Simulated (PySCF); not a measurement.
Simulated outer-valence photoelectron spectrum of `C=N[SiH2]Cl`. Level of theory: EOM-IP-CCSD/aug-cc-pVDZ in PySCF, restricted Hartree–Fock reference, frozen core, non-relativistic, gas phase, PBE0-D3(BJ)/def2-SVP geometry.

Each root has a Gaussian of 0.3 eV full width with its one-hole share as area; cross sections and vibrations are left out, and the highest printed point is 100.

ionisation energy (eV), intensity and a bar:
```
      9.4          5 ##
      9.6         69 #####################
      9.8         74 ######################
     10.0          7 ##
     10.2          0 
     10.4          0 
     10.6          0 
     10.8          0 
     11.0          1 
     11.2         25 #######
     11.4        100 ##############################
     11.6         82 ########################
     11.8         92 ############################
     12.0         16 #####
     12.2         44 #############
     12.4         94 ############################
     12.6         17 #####
     12.8          0 
     13.0          1 
     13.2         38 ###########
     13.4         95 #############################
     13.6         21 ######
     13.8         38 ###########
     14.0         96 #############################
     14.2         21 ######
     14.4          0 
     14.6          0 
     14.8         16 #####
     15.0         91 ###########################
     15.2         44 #############
     15.4          2 #
     15.6          0 
     15.8          3 #
     16.0         52 ################
     16.2         85 #########################
     16.4         12 ####
```

Question: Where are the maxima, and how many lines lie under the curve?

Answer: 8 maxima, at 9.7, 11.4, 11.7, 12.4, 13.4, 14.0, 15.0 and 16.1 eV, from 8 lines.

Question: List the lines with their holes.

Answer: 
```
E (eV)  leading hole (HF orbital)  area  Koopmans (eV)
  9.71                       HOMO  0.94          11.04
 11.41                     HOMO-1  0.95          12.14
 11.75                     HOMO-2  0.95          12.45
 12.36                     HOMO-3  0.95          12.84
 13.37                     HOMO-4  0.94          14.23
 13.98                     HOMO-5  0.94          14.72
 15.04                     HOMO-6  0.93          16.58
 16.14                     HOMO-7  0.92          17.67
```

The widest gap, 1.70 eV, lies between 9.71 and 11.41 eV. Only orbitals with −ε under 21 eV, eight at most, were ionised, so the high end of the curve may lack lines.

The values belong to the conformer `[CH2:1]=[N:2][SiH2:3][Cl:4]`: C1–N2–Si3–Cl4 -115°.

Time and hardware: the PySCF run behind this (8 atoms in its input) took 2.1 min of wall time on one thread of Arm Neoverse V1, with a peak memory of 1.9 GiB. The host was shared with other jobs.
